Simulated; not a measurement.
Input (PBE0/def2-TZVP):

Input:
```yaml
crystal:
  periodic: [false, false, false]
  atoms:
    - {symbol: Zn, position_ang: [-0.00000000, -0.00000000, -1.70988717]}
    - {symbol: Zn, position_ang: [0.00000000, 0.00000000, 1.70988717]}
basis:
  gaussian:
    orbitals: def2-TZVP
hamiltonian:
  xc: {name: PBE0}
relax: {f_tol: 0.003, max_steps: 100}
```

End of the output:

```
the calculation of the forces begins
reference -96826.01750769 eV, -3558.2905123758 hartree; 30, 30 occupied and 66, 66 virtual orbitals, 872 factors
relax step   3: F+E_penalty+E_count = -96826.01748468 eV  Δ(F+E_penalty+E_count) = -1.117e-3 eV  max|allowed force component| = 1.088e-2 eV/Å  Δτ_max = 0.0799 Å  (30 SCF iters, accepted)
these checks for a lower state are left out or cut short: starts, cluster_reference, orbital_swaps, neighbouring_geometries, increment
integrals: 0.04 GiB planned
872 factors; integrals over basis functions are off by at most 4.5e-4 eV
mean field: 0.36 GiB planned
mean field evaluation 32: about -96826.0177 eV, gradient 4.7e-6 eV
mean field -96826.01769982 eV, -3558.2905194364 hartree, gradient 5.1e-6 eV, S^2 0.000000; 0 other end points of the search recorded, 0 dependent functions left out
the calculation of the forces begins
reference -96826.01772289 eV, -3558.2905202840 hartree; 30, 30 occupied and 66, 66 virtual orbitals, 872 factors
relax step   4: F+E_penalty+E_count = -96826.01769982 eV  Δ(F+E_penalty+E_count) = -2.151e-4 eV  max|allowed force component| = 2.054e-3 eV/Å  Δτ_max = 0.0169 Å  (24 SCF iters, accepted)
these checks for a lower state are left out or cut short: starts, cluster_reference, orbital_swaps, neighbouring_geometries, increment
integrals: 0.04 GiB planned
872 factors; integrals over basis functions are off by at most 4.4e-4 eV
mean field: 0.36 GiB planned
mean field -96826.01770860 eV, -3558.2905197589 hartree, gradient 1.9e-5 eV, S^2 0.000000; 0 other end points of the search recorded, 0 dependent functions left out
the calculation of the forces begins
reference -96826.01773167 eV, -3558.2905206069 hartree; 30, 30 occupied and 66, 66 virtual orbitals, 872 factors
relax step   5: F+E_penalty+E_count = -96826.01770860 eV  Δ(F+E_penalty+E_count) = -8.775e-6 eV  max|allowed force component| = 1.839e-4 eV/Å  Δτ_max = 0.0039 Å  (23 SCF iters, accepted)
integrals: 0.04 GiB planned
872 factors; integrals over basis functions are off by at most 4.4e-4 eV
mean field: 0.36 GiB planned
mean field -96826.01770860 eV, -3558.2905197589 hartree, gradient 1.9e-5 eV, S^2 0.000000; 1 other end points of the search recorded, 0 dependent functions left out
the calculation of the forces begins
reference -96826.01773167 eV, -3558.2905206069 hartree; 30, 30 occupied and 66, 66 virtual orbitals, 872 factors
Total energy: -96826.01773167 eV, -3558.2905206069 hartree
Atom 0 at    -0.000000     0.000000    -1.649322 Å, force     0.000000    -0.000000    -0.000184 eV/Å
Atom 1 at     0.000000    -0.000000     1.649322 Å, force    -0.000000    -0.000000     0.000184 eV/Å
Dipole moment:    -0.000000     0.000000    -0.000000 e Å
```
